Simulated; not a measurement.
C2H4BFO2 can be A, `CC(=O)OBF`, or B, `OC1(O)CB1F`.

Computed with an electronic-structure code on PBE0-D4/def2-TZVP structures; ΔE is electronic, products minus reactants. CCSD(T)/CBS adds triple-zeta CCSD(T) − MP2 to the extrapolated MP2 energy (def2 sets, frozen cores). Functionals use def2-TZVPP. B3LYP here is the variant with VWN-RPA as its local correlation; programs differ in this. Each species was taken in one conformer, which may not be the lowest.

Q: Which isomer does CCSD(T)/CBS put lower? Give the gap. (An estimate is asked.)

A: The calculation gave: A, by 337.6 kJ/mol.

Q: Give E(B) − E(A) in kJ/mol with CCSD/def2-TZVPP, r2SCAN-D4, PBE-D4, CCSD(T)/def2-TZVPP, B3LYP-D4, HF/def2-TZVPP, LDA (SPW92). (An estimate is asked.)

A: the program gave: CCSD/def2-TZVPP 345.6, r2SCAN-D4 338.3, PBE-D4 318.7, CCSD(T)/def2-TZVPP 344.6, B3LYP-D4 346.1, HF/def2-TZVPP 385.5, LDA (SPW92) 301.5. None reverses the order clearly.

Q: Does the order hold for the free energy at 298.15 K (harmonic terms from PBE0-D4)? (Estimate.)

A: the program gave: Yes: G(B) − G(A) = +340.0 kJ/mol, for one conformer each.

Largest T1 diagnostic: 0.015.

Leaving LDA and LC-ωPBE aside and taking each functional with its dispersion term where it has one, the values, not all of them listed here, spread over 35.3 kJ/mol, from PBE-D4 to BHLYP-D4. LDA lies −18.2 kJ/mol from PBE without D4. At CCSD(T), def2-SVP lies +30.1 kJ/mol from the extrapolated value and def2-TZVPP +7.0 kJ/mol.

Wall times of runs on species here (10 atoms): LC-wPBE/def2-TZVPP single point (2 runs), 1.9 s each; PBE0-D4/def2-TZVPP single point (2 runs), 1.9 to 2.5 s each; CCSD(T)/def2-SVP single point (2 runs), 5.5 s each; CCSD(T)/def2-TZVPP single point (2 runs), 2.4 to 3.1 min each. They ran on 4 threads of Arm Neoverse V1 or Arm Neoverse V2 (where recorded). Some hosts were shared, so the times are rough. The program was a development build.
